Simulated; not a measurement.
Correlation energies from several functionals, in hartree. Species: Lu2+ [Xe] 4f14 6s1; No [Rn] 5f14 7s2; Rg [Rn] 5f14 6d10 7s1. Calculated with a radial shooting solver on a logarithmic mesh with Libxc functionals: non-relativistic Kohn-Sham, LDA (Slater exchange, Perdew-Wang correlation), spin-polarised, spherical densities, point nucleus. Every spin shell is full or empty, so the densities are truly spherical. Functionals are evaluated on that one density, not self-consistently.

functional	Lu2+	No	Rg
PW92	-7.1391	-10.973	-12.087
VWN5	-7.1692	-11.016	-12.133
Wigner	-3.7158	-5.5280	-6.0215
Chachiyo	-7.0587	-10.863	-11.967
PBEsol	-4.6467	-7.3617	-8.1624
LYP	-3.7346	-5.6516	-6.1987
AM05	-6.7099	-10.394	-11.469
OP (B88)	-3.6539	-5.5659	-6.1185

Run times: 3 timed runs behind this took 0.45 to 0.55 s of wall time each, on one thread (processor not recorded).
